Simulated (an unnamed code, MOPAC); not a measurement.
Si29H34(OCH3)2 nanodot, groups spread as far apart as possible, neutral singlet in the gas phase. 

Cartesian coordinates (Å):
```xyz
73

Si    -0.0606     0.0702    -0.2235
Si    -1.4373    -1.3203     1.0900
Si    -1.4113     1.4679    -1.5484
Si     1.2897    -1.2580    -1.6155
Si     1.3107     1.4019     1.1546
Si    -2.8546    -2.6030    -0.3157
Si    -2.7869     0.1691    -2.9538
Si    -2.7766     0.0055     2.5064
Si    -2.7440     2.8063    -0.1338
Si    -0.0895    -2.5663    -3.0112
Si    -0.0609    -2.7106     2.4136
Si    -0.0649     2.8357    -2.9168
Si    -0.0330     2.6969     2.5947
Si     2.6391    -2.6837    -0.3090
Si     2.6753     0.1413    -2.9133
Si     2.6858    -0.0182     2.4485
Si     2.6114     2.8678    -0.1832
Si    -4.1860    -1.3023    -1.7564
Si    -4.1180     1.5228     1.2950
Si    -1.5728    -3.9434    -1.7914
Si    -1.5451    -1.2754    -4.3460
Si    -1.5146     1.4183     3.9136
Si    -1.4814     4.1081     1.3794
Si     1.3842    -4.0670     1.1338
Si     1.4326    -1.5041     3.7823
Si     1.4314     1.6144    -4.2726
Si     1.3627     4.2192    -1.6516
Si     4.0277    -1.4781     1.1693
Si     4.0079     1.6060    -1.6218
H     -3.6260     1.0970    -3.8021
H     -3.6523    -0.9000     3.3417
H     -3.6045     3.7103    -0.9871
H      0.7837    -3.4284    -3.8944
H     -0.9249    -3.5848     3.2940
H     -0.9634     3.6860    -3.7853
H      0.8625     3.5274     3.4858
H      3.4837    -3.5323    -1.2317
H      3.5667    -0.7195    -3.7794
H      3.5668     0.8138     3.3520
H     -4.8125    -2.2505    -2.7510
H     -5.2887    -0.5895    -1.0249
H     -5.2364     0.8398     0.5576
H     -4.7336     2.4765     2.2922
H     -2.5265    -4.5583    -2.7897
H     -0.8518    -5.0706    -1.1019
H     -2.5250    -2.2302    -4.9871
H     -0.8262    -0.5433    -5.4452
H     -2.4789     2.3837     4.5633
H     -0.8120     0.6647     5.0094
H     -2.4585     4.7132     2.3604
H     -0.7485     5.2333     0.7028
H      0.6602    -5.1622     0.3995
H      2.3543    -4.7167     2.0928
H      0.7346    -0.8055     4.9166
H      2.3992    -2.5020     4.3770
H      0.7415     0.9058    -5.4054
H      2.4017     2.6078    -4.8685
H      0.6222     5.3121    -0.9330
H      2.3479     4.8586    -2.6008
H      4.6419    -2.4696     2.1300
H      5.1488    -0.7719     0.4572
H      5.1066     0.8777    -0.8951
H      4.6614     2.5657    -2.5890
O     -3.9557    -3.5188     0.5939
C     -3.5586    -4.5278     1.5058
H     -2.8364    -5.2488     1.0543
H     -4.4617    -5.0920     1.8169
H     -3.0851    -4.0981     2.4184
O      3.4864     3.9575     0.7792
C      4.3795     3.5437     1.7977
H      3.8344     3.1687     2.6942
H      4.9898     4.4182     2.1044
H      5.0730     2.7380     1.4584
```
Charge 0, multiplicity 1.

All levels are single points at this geometry (PBE-D3(BJ)/def2-SVP); Pople sets use spherical d functions. Orbital energies aren't observables, and empty levels follow the basis.

```csv
level,HOMO (eV),LUMO (eV),gap (eV),dipole (D),"vertical IE, Delta-SCF (eV)"
PBE-D3(BJ)/def2-SVP in the unnamed code,-5.80,-2.52,3.28,1.45,7.20
PBE0-D3(BJ)/def2-SVP in the unnamed code,-6.87,-1.91,4.97,1.57,7.78
AM1 in MOPAC,-9.46,-1.81,7.64,1.69,–
PM3 in MOPAC,-8.24,-2.73,5.51,0.82,–
PM6 in MOPAC,-8.16,-2.49,5.67,2.02,–
PM7 in MOPAC,-9.20,-0.73,8.46,2.07,–
```

The unnamed code is an electronic-structure program.
